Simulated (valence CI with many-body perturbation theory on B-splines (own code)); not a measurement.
**Level structure of Cn73+**

Computed by configuration interaction combined with many-body perturbation theory (CI+MBPT): three valence electrons over a frozen Dirac-Fock core [Kr], a basis of 7 s, 7 p, 8 d, 6 f, 4 g, 1 h functions for each j, with the one-electron correlation potential Σ1, the two-electron term Σ2, the three-electron term Σ3, Breit, model QED; selected CI, second order for the rest, scaled by the run's own slope (own B-spline code, finite nucleus).

The last digits are not significant, and no measured levels were compared; by estimate large intervals hold to a few tenths of a per cent, small ones and those within an open d or f shell to about a per cent. Excitations out of the core, of the other parity, are not computed and may begin above about 251 eV (a cautious bound); beyond it only levels of the ground parity were kept, without lifetimes. The start configuration was taken from a lighter ion of the sequence.

Levels 1 to 19 of 19, with energies above the lowest level, (4d3/2^3) J=3/2. "Leading %" is the weight of the configuration and term that name the level; weights of strongly mixed levels are sums over their largest components and can fall short. In the jj column 3d3/2^4 stands for four electrons in 3d with j = 3/2.

```tsv
No.	Configuration	Term	J	E (eV)	Leading %	g	Second component	Leading jj
1	4d³	²D	3/2	0.00	44	0.765	37 % 4d³ ⁴F	4d3/2^3 (100 %)
2	4d³	⁴F	5/2	153.98	77	1.059	20 % 4d³ ²D	4d3/2^2 4d5/2 (100 %)
3	4d³	⁴P	3/2	157.65	38	1.142	35 % 4d³ ⁴F	4d3/2^2 4d5/2 (100 %)
4	4d³	²H	9/2	161.02	51	1.015	40 % 4d³ ²G	4d3/2^2 4d5/2 (100 %)
5	4d³	²G	7/2	161.65	51	1.023	26 % 4d³ ²F	4d3/2^2 4d5/2 (100 %)
6	4d³	⁴P	1/2	161.66	55	1.752	45 % 4d³ ²P	4d3/2^2 4d5/2 (100 %)
7	4d³	²D	5/2	178.99	54	1.185	25 % 4d³ ²F	4d3/2^2 4d5/2 (100 %)
8	4d³	⁴F	7/2	313.90	75	1.142	24 % 4d³ ²G	4d3/2 4d5/2^2 (100 %)
9	4d³	⁴F	9/2	317.82	46	1.122	39 % 4d³ ²H	4d3/2 4d5/2^2 (100 %)
10	4d³	⁴P	3/2	320.80	40	1.081	35 % 4d³ ²D	4d3/2 4d5/2^2 (100 %)
11	4d³	⁴P	5/2	322.95	50	1.341	29 % 4d³ ²D	4d3/2 4d5/2^2 (100 %)
12	4d³	²P	1/2	323.02	55	1.561	45 % 4d³ ⁴P	4d3/2 4d5/2^2 (100 %)
13	4d³	²H	11/2	324.25	100	1.078		4d3/2 4d5/2^2 (100 %)
14	4d³	²F	7/2	330.09	72	1.066	26 % 4d³ ²G	4d3/2 4d5/2^2 (100 %)
15	4d³	²F	5/2	330.78	47	1.058	40 % 4d³ ²D	4d3/2 4d5/2^2 (100 %)
16	4d³	²D	3/2	344.97	86	0.835	10 % 4d³ ²P	4d3/2 4d5/2^2 (100 %)
17	4d³	²G	9/2	477.97	45	1.178	45 % 4d³ ⁴F	4d5/2^3 (100 %)
18	4d³	²P	3/2	487.03	47	1.176	34 % 4d³ ²D	4d5/2^3 (100 %)
19	4d³	²D	5/2	493.77	56	1.178	20 % 4d³ ²F	4d5/2^3 (100 %)
```

The ionisation energy to 4d² ³F2 of the next ion comes out as 5688.2 eV. All 19 levels together are meant to be complete up to 251.03 eV.

The calculation behind this took 26 s (wall time) on one thread of Intel Xeon at 2.3 GHz. The host was shared with other jobs.
